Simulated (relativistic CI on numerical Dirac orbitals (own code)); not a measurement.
# Lv XXVII: q coefficients and field-shift factors

These numbers are calculated, not measured: Dirac-Coulomb-Breit CI, orbitals from a KLI potential per configuration, derivatives by finite differences, unscaled Slater integrals, QED left out (own radial code, finite nucleus).

Configuration list (outside the closed core [Xe] 4f14 5d10 6p6): 5f4.6s2, 5f6, 5f5.6s, 5f3.6s2.7s, 5f2.6s2.7s2. Levels of other configurations are missing.

With x = (α/α₀)² − 1 an excitation energy changes as ω = ω₀ + qx; K = 2q/ω₀ is the relative enhancement. Terms are leading LS components, so labels can repeat. The field-shift factor is F = δν/δ⟨r²⟩ for the transition from the lowest level.

Lowest level 5f4.6s2 5I_4.

| Level | ω₀ (cm⁻¹) | q (cm⁻¹) | F (GHz/fm²) |
| --- | --- | --- | --- |
| 5f4.6s2 3F_2 | 24422.5 | -3859 | 1.86 |
| 5f4.6s2 5I_5 | 67998.9 | 71910 | 54.9 |
| 5f4.6s2 3P_0 | 74543.7 | 11170 | -94 |
| 5f4.6s2 5I_4 | 82649.9 | 66510 | 56.2 |
| 5f4.6s2 5F_1 | 87024.2 | 68660 | 60.1 |
| 5f4.6s2 3K_6 | 90184.2 | 74280 | 63.7 |
| 5f4.6s2 3G_3 | 94757.0 | 68550 | 58 |
| 5f4.6s2 3L_7 | 95100.9 | 69800 | 64.1 |
| 5f4.6s2 5G_2 | 96074.6 | 68160 | 60.3 |
| 5f4.6s2 3M_8 | 98409.1 | 67560 | 63.2 |
| 5f4.6s2 5G_3 | 99116.5 | 69460 | 54.8 |
| 5f4.6s2 3P_2 | 105122.9 | 72060 | 56.7 |
| 5f4.6s2 3G_5 | 115159.0 | 70980 | 63.4 |
| 5f4.6s2 3F_4 | 128925.9 | 71600 | 67.9 |
| 5f5.6s 5G°_2 | 135287.1 | 1.959e+06 | -16400 |
| 5f4.6s2 5D_1 | 137752.6 | 78300 | 0.0352 |
| 5f5.6s 5G°_3 | 146511.4 | 1.965e+06 | -16500 |
| 5f4.6s2 5G_4 | 147488.4 | 85700 | 42.4 |
| 5f4.6s2 5I_6 | 149724.0 | 120400 | 78.1 |
| 5f4.6s2 3K_6 | 153258.1 | 97520 | 47.8 |
| 5f4.6s2 3G_5 | 159563.6 | 91860 | 50.3 |
| 5f4.6s2 5D_2 | 160454.2 | 91480 | 40.8 |
| 5f4.6s2 5D_3 | 161090.3 | 86590 | 46.8 |

At this charge transitions that keep the count of f electrons are usually good to a few per cent. Terms inside the open d or f shell come out 10 to 20 % too wide with unscaled integrals. Levels that differ in their count of f electrons can be misplaced by several ten thousand cm⁻¹, since the correlation energy of f electrons is missing or only estimated; rates across such gaps can be off by orders of magnitude.

**Question.** Which transition from the lowest level has the largest |K|?

**Answer.** 5f5.6s 5G°_2 at 135287.1 cm⁻¹, K = 29.
